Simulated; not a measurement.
All-electron atom: the mendelevium ion Md3+ in [Rn] 5f12 (the NIST ground configuration). Method: Dirac Kohn-Sham, revPBE, spin-unpolarised, spherical densities, point nucleus; open shells fill j = l - 1/2 first; computed with a radial shooting solver on a logarithmic mesh with Libxc functionals. Some entries of the table are withheld. Estimate them.

orbital  occ.  eigenvalue (Ry)  <r> (bohr)
1s1/2       2        -10751.08     0.01177
2s1/2       2        -2084.501     0.04852
2p1/2       2        -2014.299         (1)
2p3/2       4        -1560.822         (2)
3s1/2       2        -542.7420      0.1271
3p1/2       2        -511.1544      0.1188
3p3/2       4        -404.1071      0.1395
3d3/2       4        -356.6512         (3)
3d5/2       6        -336.2975         (4)
4s1/2       2        -146.9895      0.2741
4p1/2       2        -132.4389      0.2712
4p3/2       4        -103.2475      0.3103
4d3/2       4        -80.93298      0.3037
4d5/2       6        -75.79388      0.3148
4f5/2       6        -46.39026      0.2971
4f7/2       8        -44.95416      0.3024
5s1/2       2        -35.55851      0.5559
5p1/2       2        -29.54890      0.5724
5p3/2       4        -21.92732      0.6543
5d3/2       4              (5)      0.7132
5d5/2       6              (6)      0.7409
6s1/2       2         -6.70880       1.217
6p1/2       2         -4.89425       1.346
6p3/2       4         -3.66855       1.598
5f5/2       6         -2.68434       1.021
5f7/2       6         -2.51790       1.053
7s1/2       0              (7)       2.913
6d3/2       0              (8)       2.244
6d5/2       0              (9)       2.352
7p1/2       0         -1.42261        (10)
7p3/2       0         -1.23302        (11)

Answer. 
(1) 2p1/2 <r> (bohr): 0.03875
(2) 2p3/2 <r> (bohr): 0.05031
(3) 3d3/2 <r> (bohr): 0.1196
(4) 3d5/2 <r> (bohr): 0.1255
(5) 5d3/2 eigenvalue (Ry): -13.29354
(6) 5d5/2 eigenvalue (Ry): -12.17117
(7) 7s1/2 eigenvalue (Ry): -1.82225
(8) 6d3/2 eigenvalue (Ry): -1.77331
(9) 6d5/2 eigenvalue (Ry): -1.68772
(10) 7p1/2 <r> (bohr): 3.355
(11) 7p3/2 <r> (bohr): 3.790

Run time: the run behind this needed 0.28 s of wall time on one thread (processor not recorded).
